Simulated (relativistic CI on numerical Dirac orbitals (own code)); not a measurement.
## Sensitivity of the levels of Mt56+ to α and to the nuclear radius

These numbers are calculated, not measured: Dirac-Coulomb-Breit CI, separate exchange-only KLI orbitals for each configuration, derivatives by finite differences, unscaled Slater integrals, QED left out (own radial code, finite nucleus).

CI space (outside the closed core [Kr] 4d10): 4f7.

With x = (α/α₀)² − 1 an excitation energy changes as ω = ω₀ + qx; K = 2q/ω₀ is the relative enhancement. Terms are leading LS components, so labels can repeat. The field-shift factor is F = δν/δ⟨r²⟩ for the transition from the lowest level.

Lowest level 4f7 4D°_7/2.

```csv
Level,ω₀ (cm⁻¹),q (cm⁻¹),K,F (GHz/fm²)
4f7 6P°_7/2,215727,268600,2.49,80.6
4f7 4H°_9/2,277212,253700,1.83,81
4f7 4F°_5/2,279246,260900,1.87,82.6
4f7 4K°_17/2,290410,243600,1.68,80.5
4f7 2H°_11/2,317019,255500,1.61,84.3
4f7 2F°_7/2,319339,265500,1.66,86.6
4f7 2I°_13/2,323793,251200,1.55,83.9
4f7 4S°_3/2,339177,280900,1.66,91.4
4f7 2G°_9/2,340368,256700,1.51,85.8
4f7 4I°_15/2,351592,257600,1.47,87.5
4f7 4H°_11/2,376398,262100,1.39,89.7
4f7 4D°_5/2,383515,273100,1.42,92.4
4f7 4H°_13/2,394831,258700,1.31,90
4f7 4G°_7/2,407110,269000,1.32,92.9
4f7 4D°_3/2,423170,287200,1.36,98.1
4f7 4D°_1/2,446118,285800,1.28,99.3
4f7 2G°_9/2,446929,273700,1.22,96.7
4f7 8S°_7/2,473463,513800,2.17,158
4f7 2F°_5/2,514940,323600,1.26,113
4f7 6D°_9/2,523231,517600,1.98,162
4f7 6I°_17/2,533507,510200,1.91,162
4f7 6P°_5/2,544543,517800,1.9,163
4f7 6I°_11/2,546536,517700,1.89,164
```

At this charge energies of transitions that change n are usually good to better than 1 %, and those within a shell (Δn = 0) to a few per cent.
